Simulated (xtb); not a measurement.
Input for xtb:
```
$ xtb mol.xyz --gfn 2 --json

# file mol.xyz
6

C     -0.01475717     0.01116275    -1.16276182
C      0.00347482    -0.00262846     0.27379184
N      0.01797420    -0.01359621     1.41624111
H     -0.00999740     1.04135020    -1.51688517
H      0.86504779    -0.50670455    -1.54285244
H     -0.91317570    -0.49067797    -1.52013028
```

Problem. What does this run give for the dipole moment, partial charges in atom order, HOMO-LUMO gap, total energy?

Solution. 
| Item | Value |
|---|---|
| dipole moment | 3.85 D |
| partial charges in atom order | C1 -0.11, C2 0.12, N3 -0.24, H4 0.08, H5 0.08, H6 0.08 |
| HOMO-LUMO gap | 6.11 eV |
| total energy | -8.6885 Eh |
